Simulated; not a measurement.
Species: Pa. Configuration: [Rn] 5f2 6d1 7s2 (the NIST ground configuration). All-electron calculation, scalar-relativistic Kohn-Sham, exchange-only LDA, spin-polarised, spherical densities, finite nucleus; open shells are filled with parallel spins first (spin-orbit coupling, left out, can overturn this in heavy ions); Fermi nuclear charge, rms radius 5.6995 fm. Program: a radial shooting solver on a logarithmic mesh with Libxc functionals.

Radial electron density D(r) = 4 pi r^2 rho(r):

```
   r/bohr * D(r) (the largest magnitude, 178, reaches the edge; | marks zero)
 0.001078 |      *
 0.001276 |        *
 0.001509 |          *
 0.001785 |            *
 0.002112 |               *
 0.002498 |                  *
 0.002955 |                      *
 0.003496 |                         *
 0.004135 |                             *
 0.004892 |                                 *
 0.005787 |                                    *
 0.006845 |                                      *
 0.008033 |                                       *
 0.009502 |                                       *
  0.01124 |                                      *
   0.0133 |                                    *
  0.01573 |                                   *
  0.01861 |                                   *
  0.02201 |                                     *
  0.02604 |                                         *
   0.0308 |                                               *
  0.03644 |                                                    *
   0.0431 |                                                      *
  0.05099 |                                                    *
  0.06031 |                                               *
  0.07135 |                                           *
   0.0844 |                                            *
  0.09984 |                                                *
   0.1181 |                                                    *
   0.1397 |                                                 *
   0.1653 |                                       *
   0.1955 |                                *
   0.2313 |                                *
   0.2736 |                                    *
   0.3236 |                                    *
   0.3828 |                            *
   0.4528 |                   *
   0.5357 |             *
   0.6337 |           *
   0.7496 |          *
   0.8867 |       *
    1.049 |     *
    1.241 |   *
    1.468 |  *
    1.723 | *
    2.038 | *
     2.41 |*
    2.851 |*
    3.373 *
     3.99 *
     4.72 *
    5.583 *
    6.605 *
    7.813 *
    9.242 *
    10.93 *
    12.93 *
```

D(r) has 4 maxima, at r = 0.00877, 0.0431, 0.120, 0.296 bohr, and minima at 0.0176, 0.0761, 0.212 bohr, inside which lie 1.84, 10.87, 30.03 electrons.

The calculation behind this needed 0.37 s on one thread (processor not recorded).
